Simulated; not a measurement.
The numbers below are computed, except where a source is named.
Species: No2+. Configuration: [Hg] 5f14 6p(1/2: 2, 3/2: 3) 7s1 (not the ground configuration).

Level of theory: Dirac Kohn-Sham, PBE, spin-unpolarised, spherical densities, finite nucleus; Fermi nuclear charge, rms radius 5.9 fm (estimated from 0.836 A^(1/3) + 0.57 fm) (a radial shooting solver on a logarithmic mesh with Libxc functionals).

Energy parts (eV):
part                       energy
total                 -1000241.04
kinetic                1306381.91
electron-nucleus      -2656629.92
Hartree                 365863.56
exchange-correlation    -15856.59

Orbitals (lengths in bohr, moments of r in powers of bohr; r(max) is where P^2 peaks):
| orbital | occ. | eigenvalue (eV) | r(max) | small-component weight |
|---|---|---|---|---|
| 1s1/2 | 2 | -149487.2 | 0.006636 | 1.63e-01 |
| 2s1/2 | 2 | -29094.70 | 0.04114 | 3.92e-02 |
| 2p1/2 | 2 | -28208.82 | 0.02831 | 3.96e-02 |
| 2p3/2 | 4 | -21722.70 | 0.03864 | 3.18e-02 |
| 3s1/2 | 2 | -7587.418 | 0.1170 | 1.37e-02 |
| 3p1/2 | 2 | -7169.962 | 0.1074 | 1.37e-02 |
| 3p3/2 | 4 | -5635.713 | 0.1276 | 1.14e-02 |
| 3d3/2 | 4 | -4979.670 | 0.09730 | 1.13e-02 |
| 3d5/2 | 6 | -4689.619 | 0.1025 | 1.07e-02 |
| 4s1/2 | 2 | -2054.338 | 0.2592 | 5.16e-03 |
| 4p1/2 | 2 | -1857.751 | 0.2540 | 5.07e-03 |
| 4p3/2 | 4 | -1437.594 | 0.2920 | 4.18e-03 |
| 4d3/2 | 4 | -1128.027 | 0.2784 | 3.96e-03 |
| 4d5/2 | 6 | -1054.330 | 0.2888 | 3.76e-03 |
| 4f5/2 | 6 | -646.3739 | 0.2400 | 3.42e-03 |
| 4f7/2 | 8 | -625.6607 | 0.2445 | 3.34e-03 |
| 5s1/2 | 2 | -488.4525 | 0.5250 | 1.82e-03 |
| 5p1/2 | 2 | -405.9895 | 0.5344 | 1.71e-03 |
| 5p3/2 | 4 | -295.4654 | 0.6095 | 1.37e-03 |
| 5d3/2 | 4 | -174.9847 | 0.6424 | 1.14e-03 |
| 5d5/2 | 6 | -158.7860 | 0.6657 | 1.07e-03 |
| 6s1/2 | 2 | -82.7383 | 1.099 | 4.38e-04 |
| 6p1/2 | 2 | -57.8888 | 1.186 | 3.53e-04 |
| 6p3/2 | 3 | -40.8193 | 1.407 | 2.40e-04 |
| 5f5/2 | 6 | -26.3442 | 0.7778 | 5.91e-04 |
| 5f7/2 | 8 | -23.9698 | 0.7950 | 5.58e-04 |
| 7s1/2 | 1 | -17.8660 | 2.732 | 6.70e-05 |

The highest occupied level is 7s1/2 at -17.866 eV. The electron density at the nucleus is 1.449e+07 e/bohr^3. Summed over all electrons, <r^2> = 57.55 bohr^2, which gives a Langevin (diamagnetic) susceptibility term of -45.6 x 10^-6 cm^3/mol.

Timing: the run behind this needed 0.27 s on one thread (processor not recorded).
